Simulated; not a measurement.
Computed with frozen-core CCSD(T)/def2-TZVPP // B3LYP-D3(BJ)/def2-TZVP run with an electronic-structure code. The geometry is that of the parent before the electron was removed.

Input:
```yaml
crystal:
  periodic: [false, false, false]
  atoms:
    - { symbol: C, position_ang: [-0.768527, -0.119515, 0.052282] }
    - { symbol: C, position_ang: [0.475055, 0.275392, -0.149348] }
    - { symbol: I, position_ang: [2.160346, -0.792298, 0.508174] }
    - { symbol: H, position_ang: [-1.58967, 0.484795, -0.316969] }
    - { symbol: H, position_ang: [-1.017127, -1.031997, 0.576766] }
    - { symbol: H, position_ang: [0.739922, 1.183623, -0.670908] }
basis:
  gaussian: { orbitals: def2-TZVPP }
correlation:
  method: ccsd_t
total_charge: 1
magnetization:
  spin_polarized: true
  initial_magnetization: 1
```

Output:

```
WARN dft: RAYON_NUM_THREADS=2 ignored (pool sized by the plan → 2); use --threads N
Functional definition: HF
1093 factors; integrals over basis functions are off by at most 7.5e-4 eV
mean field evaluation 1: about -10168.0522 eV, gradient 2.8e1 eV
mean field evaluation 2: about -10168.0617 eV, gradient 2.8e1 eV
mean field evaluation 4: about -10172.2895 eV, gradient 3.5e0 eV
mean field evaluation 8: about -10172.4260 eV, gradient 3.9e-1 eV
mean field evaluation 16: about -10172.4414 eV, gradient 1.9e-6 eV
mean field evaluation 32: about -10171.9917 eV, gradient 6.0e-1 eV
mean field evaluation 64: about -10172.4401 eV, gradient 2.8e-1 eV
mean field evaluation 96: about -10169.2543 eV, gradient 1.3e1 eV
mean field evaluation 128: about -10167.9016 eV, gradient 1.7e0 eV
mean field evaluation 160: about -10171.9851 eV, gradient 1.3e0 eV
mean field evaluation 192: about -10169.5429 eV, gradient 3.2e-1 eV
mean field evaluation 224: about -10167.2594 eV, gradient 3.0e-1 eV
mean field -10172.44142052 eV, -373.8303270758 hartree, gradient 1.9e-6 eV, S^2 0.858592; 8 other end points of the search recorded, 0 dependent functions left out
determinant -10172.44142052 eV, -373.8303270758 hartree, with singles and doubles -10193.79698054 eV, -374.6151294311 hartree
determinant -10172.00178905 eV, -373.8141709173 hartree, with singles and doubles -10193.35454993 eV, -374.5988704060 hartree
determinant -10169.54490942 eV, -373.7238822559 hartree, with singles and doubles -10190.98659312 eV, -374.5118495983 hartree
determinant -10172.44142052 eV, -373.8303270758 hartree, with singles and doubles -10193.67799249 eV, -374.6107567010 hartree
determinant -10172.00178905 eV, -373.8141709173 hartree, with singles and doubles -10193.23093808 eV, -374.5943277545 hartree
6 core orbitals not correlated
reference -10172.44142052 eV, -373.8303270758 hartree; 14, 13 occupied and 134, 135 virtual orbitals, 1093 factors
second order -21.30155012 eV of doubles, -0.00000000 eV of singles
cycle   1  -21.23656997 eV  change    2.0e-6 eV  update   3.0e-6
perturbative correction -0.70702544 eV, -0.0259827056 hartree
Total energy: -10194.38501593 eV, -374.6367393332 hartree
```

Cost: roughly 7 core-minutes.
